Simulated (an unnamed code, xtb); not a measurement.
One start, two levels: Ge2H10Si2 (intended: SMILES [GeH3][SiH2][SiH2][GeH3]), flat 2D drawing with 0.05 A of noise.

```xyz
14

Ge     0.2927    -2.5424     2.3508
Si    -0.0118    -0.7614     0.7435
Si     0.0006     0.8483    -0.6647
Ge    -0.1555     2.5643    -2.3162
H     -1.3167    -2.2971     2.6879
H      1.6467    -2.7422     2.0180
H      0.2873    -3.6153     3.2892
H      1.4378    -1.0987     0.3736
H     -1.5099    -0.6464     1.1712
H      1.3854     0.5724    -1.1600
H     -1.3814     1.1443    -0.3791
H      1.2614     2.1665    -2.7627
H     -1.6291     2.8013    -2.0067
H     -0.3075     3.6064    -3.3449
```
Charge 0, spin multiplicity 1.

With GFN2-xTB as run in xtb the first stationary point (very flat minimum (lowest mode 13 cm⁻¹; its symmetry is not resolved)) lies 205.7 kcal/mol below the start; the intended bonds are there; point group C2.

Problem. What does PBE0/def2-TZVP, restricted as run in the unnamed code give from the same start?

Solution. The same connectivity: the first stationary point (minimum) lies 295.2 kcal/mol below the start; the intended bonds are there; point group C2.
Distances (Å): Ge1–Si2 2.383, Ge1–H5 1.538, Ge1–H6 1.538, Ge1–H7 1.538, Si2–Si3 2.340, Si2–H8 1.490, Si2–H9 1.490, Si3–Ge4 2.383, Si3–H10 1.490, Si3–H11 1.490, Ge4–H12 1.538, Ge4–H13 1.538, Ge4–H14 1.538; angles (°): Si2–Ge1–H5 110.8, Si2–Ge1–H6 110.4, Si2–Ge1–H7 110.5, H5–Ge1–H6 108.4, H5–Ge1–H7 108.4, H6–Ge1–H7 108.2, Ge1–Si2–Si3 111.3, Ge1–Si2–H8 109.1, Ge1–Si2–H9 109.0, Si3–Si2–H8 110.2, Si3–Si2–H9 109.2, H8–Si2–H9 108.0, Si2–Si3–Ge4 111.3, Si2–Si3–H10 109.2 (the first ones only). PBE0: Another start of this set ends 0.18 kcal/mol lower at this level (same bonds; that end against this one: another conformation, Ge–Si–Si–Ge torsions 180° against 62°; C2h). Bonds are judged by distance (1.2 times the sum of covalent radii, 1.32 for bridging hydrogen, 1.5 where pieces are held stiffly; atoms across a flat four-ring of two O, N, S or halogen bridges, and doubly bridged s-block atoms, are not joined).
